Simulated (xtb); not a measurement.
Level of theory: GFN2-xTB (xtb).

```
xtb start.xyz --ohess tight --gfn 2 --chrg 0 --uhf 0 --iterations 400

# start.xyz
5

N     -0.647481     0.051434    -0.238085
Si     0.912216    -0.502031     0.405953
H     -1.341019    -0.706188    -0.117363
H     -0.934178     0.943360     0.197253
H      2.010462     0.213425    -0.247758
```

Output:

```
[...]
          :.................................................:
          :  # basis functions                  17          :
          :  # atomic orbitals                  16          :
          :  # shells                            8          :
          :  # electrons                        12          :
          :  max. iterations                   400          :
          :  Hamiltonian                  GFN2-xTB          :
          :  restarted?                      false          :
          :  GBSA solvation                  false          :
          :  PC potential                    false          :
          :  electronic temp.          300.0000000     K    :
          :  accuracy                    1.0000000          :
          :  -> integral cutoff          0.2500000E+02      :
          :  -> integral neglect         0.1000000E-07      :
          :  -> SCF convergence          0.1000000E-05 Eh   :
          :  -> wf. convergence          0.1000000E-03 e    :
          :  Broyden damping             0.4000000          :
          :  net charge                          0          :
          :  unpaired electrons                  0          :
          ...................................................

 iter      E             dE          RMSdq      gap      omega  full diag
   1     -6.1933228 -0.619332E+01  0.313E-05    2.75       0.0  T
   2     -6.1933228 -0.532907E-13  0.190E-05    2.75    2355.5  T
   3     -6.1933228 -0.710543E-14  0.567E-06    2.75    7893.9  T

   *** convergence criteria satisfied after 3 iterations ***

         #    Occupation            Energy/Eh            Energy/eV
      -------------------------------------------------------------
         1        2.0000           -0.6355366             -17.2938
         2        2.0000           -0.5509676             -14.9926
         3        2.0000           -0.4972638             -13.5312
         4        2.0000           -0.4140165             -11.2660
         5        2.0000           -0.3727321             -10.1426
         6        2.0000           -0.3062761              -8.3342 (HOMO)
         7                         -0.2050916              -5.5808 (LUMO)
         8                         -0.1534454              -4.1755
         9                         -0.0772352              -2.1017
        10                         -0.0362890              -0.9875
        11                          0.0001259               0.0034
       ...                                ...                  ...
        16                          0.6992434              19.0274
      -------------------------------------------------------------
                  HL-Gap            0.1011844 Eh            2.7534 eV
             Fermi-level           -0.2556839 Eh           -6.9575 eV


         :::::::::::::::::::::::::::::::::::::::::::::::::::::
         ::                     SUMMARY                     ::
         :::::::::::::::::::::::::::::::::::::::::::::::::::::
         :: total energy              -6.130607739568 Eh    ::
         :: gradient norm              0.000582975159 Eh/a0 ::
         :: HOMO-LUMO gap              2.753368804440 eV    ::
         ::.................................................::
         :: SCC energy                -6.193322742220 Eh    ::
         :: -> isotropic ES            0.015062454564 Eh    ::
         :: -> anisotropic ES         -0.000915805103 Eh    ::
         :: -> anisotropic XC         -0.004571366848 Eh    ::
         :: -> dispersion             -0.001768470799 Eh    ::
         :: repulsion energy           0.062715002652 Eh    ::
         :: add. restraining           0.000000000000 Eh    ::
         :: total charge              -0.000000000000 e     ::
         :::::::::::::::::::::::::::::::::::::::::::::::::::::

           -------------------------------------------------
          |                Numerical Hessian                |
           -------------------------------------------------
step length          :   0.00500
SCC accuracy         :   0.30000
Hessian scale factor :   1.00000
frozen atoms in %    :   0.00000    0
RMS gradient         :   0.00058
estimated CPU  time      0.00 min
estimated wall time      0.00 min

writing file <hessian>.

 projected vibrational frequencies (cm⁻¹)
eigval :       -0.00    -0.00    -0.00     0.00     0.00     0.00
eigval :      362.12   453.61   694.96   830.17   896.81  1540.82
eigval :     1976.82  3396.38  3514.17
           -------------------------------------------------
          |                Property Printout                |
           -------------------------------------------------

    * Orbital Energies and Occupations

         #    Occupation            Energy/Eh            Energy/eV
      -------------------------------------------------------------
         1        2.0000           -0.6355366             -17.2938
         2        2.0000           -0.5509676             -14.9926
         3        2.0000           -0.4972638             -13.5312
         4        2.0000           -0.4140165             -11.2660
         5        2.0000           -0.3727322             -10.1426
         6        2.0000           -0.3062761              -8.3342 (HOMO)
         7                         -0.2050917              -5.5808 (LUMO)
         8                         -0.1534454              -4.1755
         9                         -0.0772352              -2.1017
        10                         -0.0362890              -0.9875
        11                          0.0001259               0.0034
        12                          0.0486144               1.3229
        13                          0.1175186               3.1978
        14                          0.2555728               6.9545
        15                          0.5606295              15.2555
        16                          0.6992433              19.0274
      -------------------------------------------------------------
                  HL-Gap            0.1011844 Eh            2.7534 eV
             Fermi-level           -0.2556839 Eh           -6.9575 eV

     #   Z          covCN         q      C6AA      α(0)
     1   7 N        2.541    -0.414    30.808     8.243
     2  14 Si       1.729     0.300   189.314    29.245
     3   1 H        0.861     0.119     1.631     2.000
     4   1 H        0.860     0.135     1.508     1.923
     5   1 H        0.909    -0.140     7.194     4.196

 Mol. C6AA /au·bohr⁶  :        583.518165
 Mol. C8AA /au·bohr⁸  :      25161.066579
 Mol. α(0) /au        :         45.607786

Wiberg/Mayer (AO) data.
Molecule has the following symmetry elements: (sigma)
It seems to be the Cs point group
largest (>0.10) Wiberg bond orders for each atom

 ---------------------------------------------------------------------------
     #   Z sym  total        # sym  WBO       # sym  WBO       # sym  WBO
 ---------------------------------------------------------------------------
     1   7 N    3.217 --     2 Si   1.245     3 H    0.982     4 H    0.960
     2  14 Si   2.215 --     1 N    1.245     5 H    0.948
     3   1 H    0.986 --     1 N    0.982
     4   1 H    0.982 --     1 N    0.960
     5   1 H    0.980 --     2 Si   0.948
 ---------------------------------------------------------------------------

Topologies differ in total number of bonds
Writing topology from bond orders to xtbtopo.mol

molecular dipole:
                 x           y           z       tot (Debye)
 q only:        0.013      -0.422       0.048
   full:       -0.293       0.327      -0.040       1.120
molecular quadrupole (traceless):
                xx          xy          yy          xz          yz          zz
 q only:       -0.500      -1.886       1.101       0.221      -0.209      -0.601
  q+dip:        0.598       0.663       0.069      -0.070      -0.086      -0.667
   full:        1.178       0.791      -2.295      -0.089       0.402       1.117

           -------------------------------------------------
          |                Geometry Summary                 |
           -------------------------------------------------

      molecular mass/u    :       45.1160242
   center of mass at/Å    :        0.4148258      -0.4934235       0.0590954
  moments of inertia/u·Å² :        0.3521152E+01   0.3376682E+02   0.3728796E+02
rotational constants/cm⁻¹ :        0.4787533E+01   0.4992366E+00   0.4520931E+00

 * 3 selected distances

     #   Z          #   Z                                           value/Å
     1   7 N        2  14 Si                                      1.7131255 (max)
     1   7 N        3   1 H                                       1.0057673 (min)
     1   7 N        4   1 H                                       1.0111590

 * 2 distinct bonds (by element types)

   Z      Z             #   av. dist./Å        max./Å        min./Å
   1 H    7 N           2     1.0084631     1.0111590     1.0057673
   7 N   14 Si          1     1.7131255     1.7131255     1.7131255

           -------------------------------------------------
          |               Frequency Printout                |
           -------------------------------------------------
 projected vibrational frequencies (cm⁻¹)
eigval :       -0.00    -0.00    -0.00     0.00     0.00     0.00
eigval :      362.12   453.61   694.96   830.17   896.81  1540.82
eigval :     1976.82  3396.38  3514.17
 reduced masses (amu)
   1:  1.44   2: 10.63   3: 22.37   4: 15.64   5: 24.64   6: 23.79   7:  3.80   8:  1.47
   9:  1.62  10:  4.53  11: 17.40  12:  2.48  13:  1.90  14:  1.71  15:  1.93
 IR intensities (km·mol⁻¹)
   1:  1.86   2:  1.04   3:  0.12   4:  0.12   5:  0.95   6:  1.15   7:170.73   8:  5.46
   9: 16.77  10:185.43  11:132.38  12: 11.82  13:653.39  14: 25.91  15:  4.08
 Raman intensities (Ä⁴*amu⁻¹)
   1:  0.00   2:  0.00   3:  0.00   4:  0.00   5:  0.00   6:  0.00   7:  0.00   8:  0.00
   9:  0.00  10:  0.00  11:  0.00  12:  0.00  13:  0.00  14:  0.00  15:  0.00
 output can be read by thermo (or use thermo option).
 writing <g98.out> molden fake output.
 recommended (thermochemical) frequency scaling factor: 1.0
           -------------------------------------------------
          |             Thermodynamic Functions             |
           -------------------------------------------------

cs  symmetry found (for desy threshold:  0.10E+00) used in thermo

          ...................................................
          :                      SETUP                      :
          :.................................................:
          :  # frequencies                           9      :
          :  # imaginary freq.                       0      :
          :  linear?                             false      :
          :  only rotor calc.                    false      :
          :  symmetry                               cs      :
          :  rotational number                       1      :
          :  scaling factor                  1.0000000      :
          :  rotor cutoff                   50.0000000 cm⁻¹ :
          :  imag. cutoff                  -20.0000000 cm⁻¹ :
          :.................................................:

    mode    ω/cm⁻¹     T·S(HO)/kcal·mol⁻¹    T·S(FR)/kcal·mol⁻¹   T·S(vib)
   ------------------------------------------------------------------------
   ------------------------------------------------------------------------

   temp. (K)  partition function   enthalpy   heat capacity  entropy
                                   cal/mol     cal/K/mol   cal/K/mol   J/K/mol
 298.15  VIB   1.46                  535.349      4.927      2.547
         ROT  0.509E+04              888.752      2.981     19.941
         INT  0.742E+04             1424.102      7.908     22.488
         TR   0.293E+27             1481.254      4.968     37.329
         TOT                        2905.3555    12.8757    59.8167   250.2730

       T/K    H(0)-H(T)+PV         H(T)/Eh          T*S/Eh         G(T)/Eh
   ------------------------------------------------------------------------
    298.15    0.462998E-02    0.357631E-01    0.284208E-01    0.734226E-02
   ------------------------------------------------------------------------

         :::::::::::::::::::::::::::::::::::::::::::::::::::::
         ::                  THERMODYNAMIC                  ::
         :::::::::::::::::::::::::::::::::::::::::::::::::::::
         :: total free energy          -6.123265484062 Eh   ::
         ::.................................................::
         :: total energy               -6.130607739568 Eh   ::
         :: zero point energy           0.031133112825 Eh   ::
         :: G(RRHO) w/o ZPVE           -0.023790857319 Eh   ::
         :: G(RRHO) contrib.            0.007342255506 Eh   ::
         :::::::::::::::::::::::::::::::::::::::::::::::::::::

optimized geometry written to: xtbopt.xyz

           -------------------------------------------------
          | TOTAL ENERGY               -6.130607739568 Eh   |
          | TOTAL ENTHALPY             -6.094844648068 Eh   |
          | TOTAL FREE ENERGY          -6.123265484062 Eh   |
          | GRADIENT NORM               0.000582969397 Eh/α |
          | HOMO-LUMO GAP               2.753368769597 eV   |
           -------------------------------------------------

------------------------------------------------------------------------
```

Cost: about 0.09 core-seconds (a rough figure).
